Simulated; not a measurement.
Neutral nobelium, 102 electrons, occupied as [Rn] 5f14 7s2. Method: Dirac Kohn-Sham, B86b exchange with PBE correlation, spin-unpolarised, spherical densities, point nucleus; computed with a radial shooting solver on a logarithmic mesh with Libxc functionals.

Normalised radial functions P(r) = r R(r) (large component), r in bohr:

```
   r/bohr * 7p1/2 (the largest magnitude, 0.467, reaches the edge; | marks zero)
 0.001131                             *
 0.001338                             *
 0.001583                             *
 0.001873                             *
 0.002216                             *
 0.002621                             |*
   0.0031                             |*
 0.003638                             |*
 0.004304                             |*
 0.005091                             |*
 0.006023                             |*
 0.007124                             |*
 0.008428                             |*
  0.00997                             | *
  0.01179                             | *
  0.01384                             | *
  0.01637                             | *
  0.01937                             | *
  0.02291                             | *
   0.0271                             | *
  0.03206                             |*
  0.03792                             |*
  0.04486                             *
  0.05264                            *|
  0.06227                           * |
  0.07367                          *  |
  0.08714                          *  |
   0.1031                           * |
   0.1219                            *|
   0.1442                             |*
   0.1706                             |  *
   0.2002                             |   *
   0.2369                             |   *
   0.2802                             |*
   0.3315                           * |
   0.3921                        *    |
   0.4638                       *     |
   0.5487                         *   |
   0.6491                             *
   0.7617                             |    *
    0.901                             |        *
    1.066                             |         *
    1.261                             |       *
    1.492                             |   *
    1.764                           * |
    2.087                    *        |
    2.469             *               |
    2.897        *                    |
    3.427    *                        |
    4.054  *                          |
    4.796   *                         |
    5.673     *                       |
    6.711          *                  |
    7.939              *              |
    9.391                   *         |
    11.02                       *     |
    13.04                          *  |
    15.42                           * |
    18.24                            *|
```

7p1/2 (empty): eigenvalue -1.277 eV, 5 radial nodes at r = 0.0434, 0.130, 0.298, 0.650, 1.66 bohr, <r> = 5.34 bohr, 90 % of the charge inside 8.24 bohr.

Run time: the run behind this took 0.22 s on one thread (processor not recorded).
